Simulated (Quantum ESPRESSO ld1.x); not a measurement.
Values are calculated unless marked as measured or tabulated.
Q: All-electron atom: U in [Hg] 5f3 6p5 6d1 7s2 6f1 (not the ground configuration). Code: ld1.x of Quantum ESPRESSO 7.5. Model: scalar-relativistic Kohn-Sham, LDA (Slater exchange, VWN5 correlation), spin-unpolarised, spherical densities, point nucleus. Some entries of the table are withheld. Estimate them.

orbital  occ.  eigenvalue (hartree)  <r> (bohr)  <1/r> (bohr^-1)
1s          2              -4264.14     0.01364            123.0
2s          2              -797.579         (1)            28.96
2p          6              -662.476     0.05341            24.15
3s          2              -201.587      0.1479            10.67
3p          6              -164.108      0.1522            9.315
3d         10              -131.662      0.1384            8.646
4s          2              -51.5642      0.3203              (2)
4p          6              -39.3265      0.3452            4.091
4d         10              -27.0429      0.3582            3.696
4f         14              -14.0129      0.3547            3.353
5s          2              -11.7072      0.6664            2.102
5p          6              -7.91386      0.7511            1.811
5d         10              -3.93818         (3)            1.499
6s          2              -2.05256         (4)           0.9038
6p          5              -1.12573       1.787           0.7239
5f          3              -0.40946       1.416           0.9400
7s          2              -0.32413       3.582           0.3513
6d          1              -0.29413       2.760           0.4616
6f          1              -0.01559       16.37          0.06993

A: 
(1) 2s <r> (bohr): 0.05730
(2) 4s <1/r> (bohr^-1): 4.656
(3) 5d <r> (bohr): 0.8829
(4) 6s <r> (bohr): 1.459

Timing: the calculation behind this took 0.93 s of wall time on one thread of Intel Xeon at 2.6 GHz. The host was shared, so the time is rough.
